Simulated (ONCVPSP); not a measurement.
## Hardness and transferability of assorted potentials

Generated with ld1.x 7.5 (TM, RRKJ, ultrasoft, PAW), atompaw 4.2 or ONCVPSP 4.0.1. The cutoff is in Ry: for ld1.x and atompaw files where the sum of valence levels is converged to 10 mRy in a Bessel basis, for ONCV files where the hardest occupied wave has 1 mHa per electron of residual kinetic energy. The error is the largest all-electron minus pseudo excitation energy over each file’s own four to seven test configurations (ionisations up to +4, promotions, holes and added fractions of an electron), all of which were solved. The labels leave out finer settings (local radius, basis sizes, second energies), which also bear on the numbers. Spin-polarised tests are not counted. The rows are a selection from randomly drawn settings: files with unsolved tests, undetermined cutoffs or missed reference levels are left out.

```tsv
element	potential	cutoff (Ry)	largest error (meV)	bound ghosts
Sc	ONCV, PBEsol, scalar-relativistic, rc 1.75/1.10/1.65 (spd), local smoothed, core correction yes, reference 3s2 3p6 3d1 4s1, qcut 5.9/7.6/8.1, projectors 2/2/2	52	+60	none
Cd	ONCV, LDA (Perdew-Wang 92), scalar-relativistic, rc 1.05/1.55/1.50 (spd), local smoothed, core correction yes, reference 4s2 4p6 4d9, qcut 6.8/9.8/11.9, projectors 2/3/2	295	+9.5	none
Sn	ONCV, LDA (Perdew-Wang 92), scalar-relativistic, rc 2.15/2.05/2.10 (spd), local smoothed, core correction yes, reference 5s1.75 5p2.25, qcut 3.1/3.6/4.4, projectors 1/2/1	19	+154	none
W	ONCV, PBE, fully relativistic, rc 1.85/1.95/2.75 (spd), local smoothed, core correction no, reference 5s2 5p6 5d4 6s2, qcut 6.7/7.3/5.7, projectors 2/1/2	29	+17	none
Os	ONCV, PBE, scalar-relativistic, rc 2.12/2.42/1.88 (spd), local smoothed, core correction yes, reference 5s2 5p6 5d6 6s2, qcut 5.6/8/6.9, projectors 2/2/1	33	-21	none
```

Task: Fill in the row for Rn: ONCV, BLYP, fully relativistic, rc 1.30/1.15/1.00 (spd), local smoothed, core correction yes, reference 5s2 5p6 5d10 6s2 6p4, qcut 12/11.2/10.1, projectors 2/3/1.

Result: cutoff 112 Ry, largest error -4.0 meV, bound ghosts: none.

Task: Fill in the row for Tb: ONCV, PBEsol, scalar-relativistic, rc 1.70/2.70/3.25/3.40 (spdf), local smoothed, core correction yes, reference 5s2 5p6 5d1 6s1.5 6p0.5, qcut 5.6/4.3/5.7/3.5, projectors 3/2/2/2.

Result: cutoff 27 Ry, largest error -9.6 meV, bound ghosts: none.

Task: Fill in the row for Yb: ONCV, PW91, fully relativistic, rc 2.30/2.30/2.25 (spd), local smoothed, core correction no, reference 5s2 5p6 5d1 6s1.75, qcut 4.4/5.6/4.7, projectors 2/2/3.

Result: cutoff 21 Ry, largest error +27 meV, bound ghosts: none.

Run times: 8 timed runs behind this took 3.5 to 9.6 s of wall time each (median 5 s), on one thread (processor not recorded).
